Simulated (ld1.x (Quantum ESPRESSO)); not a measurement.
Scattering properties, TM potential for vanadium (V)

vanadium, norm-conserving Troullier–Martins (Kleinman–Bylander form), made with ld1.x (Quantum ESPRESSO) 7.5 (PBE, scalar-relativistic). Core [Ar], reference 3d3.5 4s1.5 4p0. Waves: 4p (bound, empty): rc 3.80 bohr; 3d (bound): rc 2.10 bohr; 4s (bound): rc 3.15 bohr. Local part: the s channel. Core correction: a·sin(br)/r model core inside 1.05 bohr.

The phase is arctan(r·u′/u) with u = r·R(r), unwrapped; energies in Ry, scanned from -2 to 5 Ry. A pole is an energy at which the radial function vanishes at the test radius. The pseudo phase is shifted by a multiple of π to meet the all-electron one at the reference energy, and phase errors are pseudo minus all-electron; the curves can meet again beyond the range given. Levels narrower than the energy grid can be missing from the lists of poles.

Problem. For each channel, where are the poles, and over which energies does the pseudopotential scatter like the atom?

Solution.

```json
{"channel": "s", "radius (bohr)": "4.09", "reference energy (Ry)": "-0.31", "poles, all-electron": "0.09, 3.02", "poles, pseudo": "0.08, 2.43", "unbroken range about the reference energy with phases within 0.05 rad": "below 0.8", "phase error 1 Ry above the reference energy (rad)": "-0.026"}
{"channel": "p", "radius (bohr)": "4.09", "reference energy (Ry)": "-0.09", "poles, all-electron": "0.60, 3.62", "poles, pseudo": "0.59, 3.58", "unbroken range about the reference energy with phases within 0.05 rad": "below 1.5", "phase error 1 Ry above the reference energy (rad)": "-0.006"}
{"channel": "d", "radius (bohr)": "4.09", "reference energy (Ry)": "-0.26", "poles, all-electron": "-0.23, 1.56, 4.61", "poles, pseudo": "-0.23, 1.81", "unbroken range about the reference energy with phases within 0.05 rad": "below 0.3", "phase error 1 Ry above the reference energy (rad)": "+0.206"}
```

Phases in the p channel:

| E (Ry) | all-electron | pseudo |
| --- | --- | --- |
| -2.00 | 1.386 | 1.386 |
| -1.76 | 1.371 | 1.371 |
| -1.52 | 1.353 | 1.353 |
| -1.28 | 1.329 | 1.328 |
| -1.04 | 1.294 | 1.293 |
| -0.80 | 1.238 | 1.238 |
| -0.56 | 1.136 | 1.135 |
| -0.32 | 0.870 | 0.869 |
| -0.08 | -0.211 | -0.211 |
| 0.16 | -1.218 | -1.220 |
| 0.40 | -1.474 | -1.476 |
| 0.64 | -1.587 | -1.590 |
| 0.88 | -1.665 | -1.671 |
| 1.12 | -1.742 | -1.752 |
| 1.36 | -1.847 | -1.870 |
| 1.60 | -2.056 | -2.126 |
| 1.84 | -2.741 | -3.030 |
| 2.08 | -3.978 | -4.117 |
| 2.32 | -4.378 | -4.422 |
| 2.56 | -4.520 | -4.541 |
| 2.80 | -4.594 | -4.606 |
| 3.04 | -4.641 | -4.649 |
| 3.28 | -4.675 | -4.680 |
| 3.52 | -4.702 | -4.706 |
| 3.76 | -4.727 | -4.729 |
| 4.00 | -4.750 | -4.751 |
| 4.24 | -4.775 | -4.774 |
| 4.48 | -4.803 | -4.800 |
| 4.72 | -4.838 | -4.831 |
| 4.96 | -4.889 | -4.874 |

Time and hardware: the run behind this took 1.7 s of wall time on one thread (processor not recorded).
